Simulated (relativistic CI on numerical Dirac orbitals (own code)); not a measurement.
**What each ingredient does to the levels of Es²⁵⁺**

Base calculation: Dirac-Coulomb-Breit CI, KLI orbitals optimised for each configuration, model QED, unscaled Slater integrals.

CI space (outside the closed core [Kr] 4d10 4f14): 5s²5p⁶5d⁶, 5s²5p⁶5d⁵5f, 5s²5p⁵5d⁷, 5s²5p⁴5d⁸, 5s²5p⁶5d⁵6s, 5s²5p⁶5d⁵5g, 5s5p⁶5d⁷, 5s²5p⁶5d⁵6p, 5s²5p⁶5d⁴6s², 5s²5p⁶5d⁴5f6s, 5p⁶5d⁸, 5s²5p⁶5d⁵6d, 5s²5p⁶5d⁵7s, 5s5p⁶5d⁵6s², 5s5p⁶5d⁶6s, 5p⁶5d⁷6s. Levels of other configurations are missing.

The lowest level and the first level of each name with at least 55 % of one term (blank where a level has no safe partner in the second run):

```tsv
Level	Base (cm⁻¹)	Shift (cm⁻¹)
5s²5p⁶5d⁶ ³F4	0	0
5s²5p⁶5d⁶ ⁵D3	118160	-1
5s²5p⁶5d⁶ ³G5	142628	-1
5s²5p⁶5d⁶ ³H6	145375	-2
5s²5p⁶5d⁶ ³P1	181623	+6
5s²5p⁶5d⁶ ³F3	188531	+5
5s²5p⁶5d⁶ ⁵D2	249915	-1
5s²5p⁶5d⁶ ⁵D0	255474	+1
5s²5p⁶5d⁶ ³H5	276870	-1
5s²5p⁶5d⁶ ¹I6	287252	-2
5s²5p⁶5d⁶ ¹D2	366247	+10
5s²5p⁶5d⁶ ¹S0	399889	+13
5s²5p⁵5d⁷ ⁵G°6	1089411	+957
5s²5p⁵5d⁷ ³P°0	1108232	+965
```

At this charge energies of transitions that change n are usually good to better than 1 %, and those within a shell (Δn = 0) to a few per cent. Terms inside the open d or f shell come out 10 to 20 % too wide with unscaled integrals.

(1) One thing was changed in a second run, which moved the levels as shown. Which?
A. only the first configuration
B. Breit term removed
C. QED terms removed
D. configuration mixing switched off
E. P86 correlation estimate

Results:

(1) E. P86 correlation estimate. A correlation estimate moves all levels of a configuration together before mixing; mixed levels move by a weighted share.

LS names give the leading component of a level, which can be under half, so a name can repeat, a term be missing and a line seem to break the LS rules.

Of two timed runs behind this, the shorter took 1.7 s of wall time and the longer 1.8 s, on one thread (processor not recorded).
